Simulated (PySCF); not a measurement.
CH₃BO, charge -1, doublet, at a GFN2-xTB geometry (a state made from the parent by changing its charge; the spin is typed, not shown lowest) (in this run its highest filled SCF level lies above zero, so its values depend strongly on the basis, on diffuse functions most of all); B3LYP/6-31+G*, TDA (PySCF).

Starting point, a job that works:

Here is a job for PySCF.
```python
from pyscf import gto, scf, dft, tdscf

mol = gto.M(
    atom='''
B    -1.256358   -0.060090   -0.395462
H    -1.871407   -0.515317    0.554062
H    -1.831841    0.928966   -0.820393
H    -1.133779   -0.901339   -1.274900
O     1.265941   -0.171068    0.276942
C     0.165215    0.359448    0.217168
''',
    basis='6-31+g*',
    charge=-1,
    spin=1,
    verbose=4,
)

mf = dft.UKS(mol)
mf.xc = 'b3lyp'
mf.kernel()
td = mf.TDA()
td.nstates = 5
td.kernel()
td.analyze()
```

It converges to -139.98347 Eh.

Edit:
```diff
 td.nstates = 5
+td.analyze()
 td.kernel()
-td.analyze()
```

Q: What does the program do after this edit?

A: td.analyze() was called ahead of td.kernel(). The run stops with an error: `TypeError: unsupported operand type(s) for *: 'NoneType' and 'float'`.

Edit:
```diff
 mf.kernel()
-td = mf.TDA()
+td = mf.TDDFT_TDA()
 td.nstates = 5
```

Q: What happens when this is run?

A: The class name is misspelt. The run stops with an error: `AttributeError: 'UKS' object has no attribute 'TDDFT_TDA'`.

Edit:
```diff
 ''',
-    basis='6-31+g*',
+    basis='sto-3g',
     charge=-1,
```

Q: What happens when this is run?

A: A minimal basis was used for excited states. The run ends without an error and gives excitation energies of 1.46, 6.61, 6.71, 7.12, 7.52 eV, where the correct input gives 1.53, 2.27, 2.87, 3.03, 3.07 eV.
